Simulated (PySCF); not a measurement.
Isomers of C4H10FNSi3, one GFN2-xTB conformer each. Single-point energies are computed at PBE0/pcSseg-1 (PySCF, gas phase, no added dispersion term), electronic only.

```
                                 SMILES  GFN2-xTB relative energy (kcal/mol)
N#C[C@@H]1C[SiH2][SiH2][C@@H](F)[SiH2]1                                 46.0
       N#C/C([SiH3])=C(/C[SiH3])[SiH2]F                                  0.0
         C[SiH2][SiH2]/C(=C\F)[SiH2]C#N                                 69.9
```

Conformers: `[N:1]#[C:2][C@@H:3]1[CH2:4][SiH2:5][SiH2:6][C@@H:7]([F:8])[SiH2:9]1` with C2–C3–C4–Si5 169°, C3–C4–Si5–Si6 58°, C4–Si5–Si6–C7 -45°, Si5–Si6–C7–F8 -71°; `[N:1]#[C:2]/[C:3]([SiH3:4])=[C:5](/[CH2:6][SiH3:7])[SiH2:8][F:9]` with C3–C5–C6–Si7 96°, C3–C5–Si8–F9 179°; `[CH3:1][SiH2:2][SiH2:3]/[C:4](=[CH:5]\[F:6])[SiH2:7][C:8]#[N:9]` with C1–Si2–Si3–C4 138°, Si2–Si3–C4–C5 -70°, Si3–C4–Si7–C8 56°.

Question: What does PBE0/pcSseg-1 give for the same structures?

Answer: 
```json
{"SMILES": "N#C/C([SiH3])=C(/C[SiH3])[SiH2]F", "PBE0/pcSseg-1 E (Eh)": "-1180.73975", "PBE0/pcSseg-1 (kcal/mol)": "0.0", "GFN2-xTB (kcal/mol)": "0.0", "point group": "C1"}
{"SMILES": "N#C[C@@H]1C[SiH2][SiH2][C@@H](F)[SiH2]1", "PBE0/pcSseg-1 E (Eh)": "-1180.71234", "PBE0/pcSseg-1 (kcal/mol)": "17.2", "GFN2-xTB (kcal/mol)": "46.0", "point group": "C1"}
{"SMILES": "C[SiH2][SiH2]/C(=C\\F)[SiH2]C#N", "PBE0/pcSseg-1 E (Eh)": "-1180.70958", "PBE0/pcSseg-1 (kcal/mol)": "18.9", "GFN2-xTB (kcal/mol)": "69.9", "point group": "C1"}
```

Both levels put the same isomer lowest; measured from each level's own lowest isomer, the values differ by up to 51.0 kcal/mol (C[SiH2][SiH2]/C(=C\F)[SiH2]C#N: 69.9 against 18.9). As drawn, the lowest has an Si–F bond, which the highest lacks; the highest has an Si–Si bond, which the lowest lacks. Neighbours under 2.5 kcal/mol apart (N#C[C@@H]1C[SiH2][SiH2][C@@H](F)[SiH2]1 and C[SiH2][SiH2]/C(=C\F)[SiH2]C#N) can change places with a better method, another conformer or zero-point energy.

Question: Which frontier levels, dipoles and rotational constants go with these structures?

Answer: 
| SMILES | HOMO (eV, PBE0/pcSseg-1) | LUMO (eV) | dipole (D) | A, B, C (MHz) |
| --- | --- | --- | --- | --- |
| N#C/C([SiH3])=C(/C[SiH3])[SiH2]F | -7.79 | -2.16 | 3.66 | 1054, 786.0, 500.3 |
| N#C[C@@H]1C[SiH2][SiH2][C@@H](F)[SiH2]1 | -8.43 | -0.58 | 4.07 | 1411, 755.4, 566.4 |
| C[SiH2][SiH2]/C(=C\F)[SiH2]C#N | -7.98 | -1.16 | 3.83 | 1489, 488.5, 423.7 |

Timing: 3 timed runs behind this (PBE0/pcSseg-1 NMR shielding; inputs of 19 atoms) took 50 to 89 s of wall time each, on one thread of Arm Neoverse N1 or Arm Neoverse V1. The hosts were shared with other jobs.
